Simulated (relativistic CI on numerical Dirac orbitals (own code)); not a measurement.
No XXXIX: sensitivity of the levels to the model

Base calculation: Dirac-Coulomb-Breit CI, orbitals from a KLI potential per configuration, model QED, unscaled Slater integrals.

CI space (outside the closed core [Kr] 4d10): 4f¹⁴5s²5p², 4f¹⁴5s5p³, 4f¹⁴5s²5p5d, 4f¹⁴5p⁴, 4f¹⁴5s²5d², 4f¹⁴5s²5p5f, 4f¹⁴5s5p²5d, 4f¹⁴5s²5p5g, 4f¹⁴5s5p²5f, 4f¹⁴5s²5f², 4f¹⁴5p²5d², 4f¹²5s²5p⁴, 4f¹⁴5p³5d, 4f¹³5s²5p³, 4f¹⁴5s²5d5f, 4f¹⁴5s5p²5g. Levels of other configurations are missing.

Variants: (1) configuration mixing switched off. Shifts of the energy above 4f¹⁴5s²5p² ³P0, in eV, for the lowest level and the first level of each name with at least 55 % of one term (blank where a level changes its place among those of its configuration and J or its character, or is not in the variant):

```tsv
Level	Base	Δ(1)
4f¹⁴5s²5p² ³P0	0.000	0.000
4f¹⁴5s²5p² ³P1	138.026	+0.223
4f¹⁴5s²5p² ¹D2	141.238	+0.455
4f¹⁴5s²5p5d ³F°2	275.228	-0.133
4f¹⁴5s²5p² ³P2	281.854	+1.115
4f¹⁴5s²5p² ¹S0	288.978	+1.444
4f¹⁴5s5p³ ³D°3	368.935	+0.575
4f¹⁴5s5p³ ³P°0	373.597	+0.540
4f¹⁴5s5p³ ¹D°2	380.331	+2.081
4f¹⁴5s²5p5d ³P°0	426.868	-1.507
4f¹⁴5s²5p5d ³P°1	426.995	-0.361
4f¹⁴5s²5p5d ³F°4	442.622	+0.076
4f¹⁴5s²5p5d ³D°3	457.486	-0.600
4f¹⁴5s²5p5d ¹P°1	459.247	-0.018
4f¹⁴5p⁴ ³P2	468.493	+3.982
4f¹⁴5s²5p5f ³G3	472.504	+1.744
4f¹⁴5p⁴ ¹S0	474.567	+5.182
4f¹⁴5s5p²5d ⁵D0	494.942	-1.360
4f¹³5s²5p³ ³D1	497.590	-1.304
4f¹⁴5s5p²5d ³P0	526.988	+0.289
4f¹⁴5s5p²5d ³G5	527.283	-0.356
```

At this charge energies of transitions that change n are usually good to better than 1 %, and those within a shell (Δn = 0) to a few per cent.

Ionisation energy from the two ground configurations alone: base 1519.12 eV. The NIST ASD value (theoretical) is 1500 eV.

LS names give the leading component of a level, which can be under half, so a name can repeat, a term be missing and a line seem to break the LS rules.

Time and hardware: two timed runs behind this took 2.3 s of wall time each, on one thread (processor not recorded).
